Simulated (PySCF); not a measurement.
Choosing a molecule for a target property.

Each SMILES stands for a single optimised conformer of the isolated species, non-relativistic unless stated. Electronic properties by PySCF.

The conformers computed, where there is a choice (atom-mapped SMILES and torsion angles):
- `[CH2:1]=[CH:2][C@H:3]([CH3:4])[CH:5]1[CH2:6][CH2:7]1`: C1–C2–C3–C4 -119°, C2–C3–C5–C6 -153°
- `[CH2:1]=[CH:2][CH2:3]/[C:4]([CH3:5])=[CH:6]/[CH3:7]`: C1–C2–C3–C4 116°, C2–C3–C4–C5 -73°
- `[CH:1]#[C:2][CH2:3][C@@H:4]([CH3:5])[CH2:6][CH3:7]`: C2–C3–C4–C5 -66°, C3–C4–C6–C7 62°
- `[CH2:1]=[C:2]1[CH2:3][C@@:4]1([CH3:5])[CH2:6][CH3:7]`: C3–C4–C6–C7 -76°
- `[CH2:1]=[C:2]([CH3:3])[C:4](=[CH2:5])[CH2:6][CH3:7]`: C1–C2–C4–C5 175°, C2–C4–C6–C7 -76°

(1) Wanted: HOMO–LUMO gap between 6.4 eV and 7.8 eV (PBE0/def2-SVPD) and smallest rotational constant above 1.3 GHz (GFN2-xTB), at GFN2-xTB geometries. Which candidate meets both?
A. `C(#N)c1cccn1[SiH3]`
B. `C=C1C[C@@]1(C)CC`
C. `C=C[C@H](C)C1CC1`
D. `C#CC[C@@H](C)CC`
E. `C=CC/C(C)=C/C`

(2) Wanted: dipole moment above 0.5 D (PBE0/def2-SVPD) and lowest triplet excitation (Tamm–Dancoff) below 5 eV (TDA PBE0/def2-SVPD), at GFN2-xTB geometries. Which candidate meets both?
A. `N#Cc1cccn1[SiH3]`
B. `C=C[C@H](C)C1CC1`
C. `C=C(C)C(=C)CC`
D. `C#CC[C@@H](C)CC`

(3) Wanted: lowest singlet excitation between 5.7 eV and 6.5 eV (TDDFT PBE0/def2-SVPD) and electronic spatial extent ⟨r²⟩ about the centre of nuclear charge below 1000 bohr² (PBE0/def2-SVPD), at GFN2-xTB geometries. Which candidate meets both?
A. `C(#N)c1cccn1[SiH3]`
B. `C=CC/C(C)=C/C`
C. `C#CC[C@@H](C)CC`
D. `C=C[C@H](C)C1CC1`
E. `C=C1C[C@@]1(C)CC`

Answers

(1) B. Computed values:
```csv
species,HOMO–LUMO gap,smallest rotational constant
C(#N)c1cccn1[SiH3],5.97 eV,1.047 GHz
C=CC/C(C)=C/C,6.79 eV,1.216 GHz
C=C1C[C@@]1(C)CC,7.71 eV,1.669 GHz
C=C[C@H](C)C1CC1,7.83 eV,1.439 GHz
C#CC[C@@H](C)CC,8.36 eV,1.558 GHz
```

(2) A. Computed values:
```
         species  dipole moment  lowest triplet excitation (Tamm–Dancoff)
   C=C(C)C(=C)CC         0.06 D                                   3.23 eV
C=C[C@H](C)C1CC1         0.36 D                                   4.50 eV
 C#CC[C@@H](C)CC         0.72 D                                   5.44 eV
N#Cc1cccn1[SiH3]         4.31 D                                   3.61 eV
```

(3) E. Computed values:
```
           species  lowest singlet excitation  electronic spatial extent ⟨r²⟩ about the centre of nuclear charge
C(#N)c1cccn1[SiH3]                    5.43 eV                                                         1082 bohr²
     C=CC/C(C)=C/C                    5.89 eV                                                         1053 bohr²
  C=C1C[C@@]1(C)CC                    6.33 eV                                                          872 bohr²
   C#CC[C@@H](C)CC                    6.69 eV                                                          894 bohr²
  C=C[C@H](C)C1CC1                    7.23 eV                                                          907 bohr²
```

Cost: 6 timed runs behind this (TDDFT PBE0/def2-SVPD; inputs of 14 to 19 atoms) needed 32 to 93 s of wall time each (median 42 s), on one thread of various Arm Neoverse and Intel Xeon processors (where recorded). Some hosts were shared, so the times are rough.
